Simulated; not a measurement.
The gradient vanishes at this geometry of H2N (charge +1) (point group C2v).

```xyz
3

N     -0.0043     0.2341     0.0065
H     -0.9954    -0.1353     0.0029
H      0.9995    -0.0987    -0.0094
```
Charge +1, spin multiplicity 1.

A frequency calculation with PBE/cc-pVDZ, unrestricted follows. What does it show?

Minimum. Modes (cm⁻¹): 609, 3082, 3330. At this level the state lies 67.5 kJ/mol above the end found at multiplicity 3. With <S²> = 0.97, this M_S = 0 solution mixes singlet and triplet and is not a pure singlet.
